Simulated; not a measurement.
Computed order of ionisation of antimony. At each step one electron was removed from each of the four highest sub-shells of the ion before, moves of one valence electron (up to charge 6) and the configuration listed by NIST were tried, and the lowest configuration was kept. Calculated with a radial shooting solver on a logarithmic mesh with Libxc functionals: scalar-relativistic Kohn-Sham, LDA (Slater exchange, Perdew-Wang correlation), spin-polarised, spherical densities, finite nucleus; Fermi nuclear charge, rms radius of each element as measured or else 0.836 A^(1/3) + 0.57 fm. Open shells are filled with parallel spins first.

| species | lowest configuration found | NIST configuration | margin to the next tried (eV) | IE (eV) | NIST IE (eV) | kind |
|---|---|---|---|---|---|---|
| Sb | [Kr] 4d10 5s2 5p3 | same | 8.138 | 9.044 | 8.608 | exp. |
| Sb+ | [Kr] 4d10 5s2 5p2 | same | 6.840 | 16.686 | 16.63 | exp. |
| Sb2+ | [Kr] 4d10 5s2 5p1 | same | 7.920 | 24.974 | 25.324 | exp. |
| Sb3+ | [Kr] 4d10 5s2 | same | 9.235 | 44.508 | 43.80 | exp. |
| Sb4+ | [Kr] 4d10 5s1 | same | 11.000 | 56.164 | 55.0 | semi-emp. |
| Sb5+ | [Kr] 4d10 | same | 29.235 | 99.767 | 99.51 | exp. |
| Sb6+ | [Kr] 4d9 | same | 34.530 | 120.20 | 117 | theory |
| Sb7+ | [Kr] 4d8 | same | 70.713 | 141.46 | 139 | theory |
| Sb8+ | [Kr] 4d7 | same | 71.686 | 163.48 | 162 | theory |
| Sb9+ | [Kr] 4d6 | same | 72.640 | 186.18 | 185 | theory |
| Sb10+ | [Kr] 4d5 | same | 73.572 | 215.75 | 214 | theory |
| Sb11+ | [Kr] 4d4 | same | 68.202 | 240.51 | 238 | theory |
| Sb12+ | [Kr] 4d3 | same | 70.043 | 265.92 | 265 | theory |
| Sb13+ | [Kr] 4d2 | same | 71.969 | 291.93 | 292 | theory |

Reference values: NIST Atomic Spectra Database (exp. = measured, semi-emp. = semi-empirical, theory = theoretical value adopted there). Open shells are spherical and high-spin; term and fine-structure splittings are not resolved. Spin-orbit splitting is averaged out at the scalar-relativistic level.

Timing: 15 timed runs behind this took 0.15 to 3.2 s of wall time each (median 0.16 s), on one thread (processor not recorded).
